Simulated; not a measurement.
fac-MnBr3(THF)3 (C12H24Br3MnO3). Total charge 0; quintet. Geometry PBE-D4/def2-SVP; atoms count from 1.

```
atom   x (Å)   y (Å)   z (Å)
 Br1  -1.102   2.905   1.572
 Br2  -0.611   2.937  -2.006
 Br3  -3.392   0.806  -0.090
  C4   0.697  -0.403  -2.097
  C5   0.513  -1.179  -3.393
  C6  -0.743  -0.513  -3.969
  C7  -1.613  -0.315  -2.733
  C8  -1.179  -1.920   0.706
  C9  -1.695  -2.763   1.869
 C10  -2.415  -1.703   2.712
 C11  -1.470  -0.513   2.591
 C12   1.722   0.592   1.548
 C13   3.126   1.146   1.763
 C14   2.969   2.574   1.226
 C15   2.091   2.358  -0.002
Mn16  -0.996   1.313  -0.176
 O17  -0.662  -0.168  -1.619
 O18  -0.869  -0.624   1.271
 O19   1.258   1.199   0.313
 H20   1.243  -0.939  -1.298
 H21   1.175   0.583  -2.275
 H22   1.399  -1.097  -4.054
 H23   0.334  -2.255  -3.188
 H24  -0.487   0.475  -4.404
 H25  -1.251  -1.118  -4.744
 H26  -2.243   0.593  -2.764
 H27  -2.249  -1.192  -2.497
 H28  -0.262  -2.323   0.229
 H29  -1.963  -1.787  -0.071
 H30  -2.355  -3.586   1.532
 H31  -0.853  -3.211   2.439
 H32  -3.393  -1.447   2.254
 H33  -2.586  -2.008   3.763
 H34  -1.972   0.471   2.660
 H35  -0.653  -0.553   3.348
 H36   1.666  -0.507   1.435
 H37   1.040   0.900   2.369
 H38   3.436   1.101   2.825
 H39   3.871   0.581   1.164
 H40   2.433   3.205   1.965
 H41   3.928   3.068   0.978
 H42   1.425   3.207  -0.243
 H43   2.687   2.111  -0.908
```

Single mean-field runs in def2-TZVP are fitted with def2-universal-jkfit. The charge 0 quintet is spin-contaminated (final ⟨S²⟩ up to 6.26, 6.00 for a pure state). Another isomer (quintet) lies 0.37 eV lower at PBE0-D4/def2-TZVP; other spin states weren't run for this one.

Question: Estimate the Mulliken populations of the heavy atoms from the PBE0/def2-TZVP orbitals of the program.

Answer: 
```csv
atom,charge (e),spin (α − β),d electrons
Br1,-0.29,-0.20,–
Br2,-0.45,-0.01,–
Br3,-0.41,-0.06,–
C4,-0.09,0.00,–
C5,-0.16,0.00,–
C6,-0.18,0.00,–
C7,-0.09,0.00,–
C8,-0.07,0.00,–
C9,-0.17,0.00,–
C10,-0.19,0.00,–
C11,-0.08,0.00,–
C12,-0.09,0.01,–
C13,-0.16,0.00,–
C14,-0.18,0.00,–
C15,-0.09,0.00,–
Mn16,0.62,4.29,5.25
O17,-0.28,-0.03,–
O18,-0.32,0.00,–
O19,-0.31,-0.01,–
```
Mulliken values depend strongly on the basis.

Question: Where does the spin sit?

Answer: Summed by element: Br -0.27, C 0.02, Mn 4.29, O -0.05, H 0.01, of 4 unpaired in all. Largest on single atoms: Mn16 4.29, Br1 -0.20, Br3 -0.06.

Question: And the Mayer bond orders between heavy atoms (over 0.3)?

Answer: Br1–Mn16 0.90 (2.37 Å); Br2–Mn16 0.80 (2.48 Å); Br3–Mn16 0.84 (2.45 Å); Mn16–O17 0.33 (2.10 Å); C4–C5 1.03 (1.52 Å); C4–O17 0.85 (1.46 Å); C5–C6 1.00 (1.53 Å); C6–C7 1.02 (1.52 Å); C7–O17 0.83 (1.47 Å); C8–C9 1.04 (1.53 Å); C8–O18 0.92 (1.45 Å); C9–C10 1.01 (1.53 Å); C10–C11 1.04 (1.52 Å); C11–O18 0.88 (1.45 Å); C12–C13 1.02 (1.52 Å); C12–O19 0.90 (1.45 Å); C13–C14 1.00 (1.53 Å); C14–C15 1.03 (1.53 Å); C15–O19 0.86 (1.46 Å).
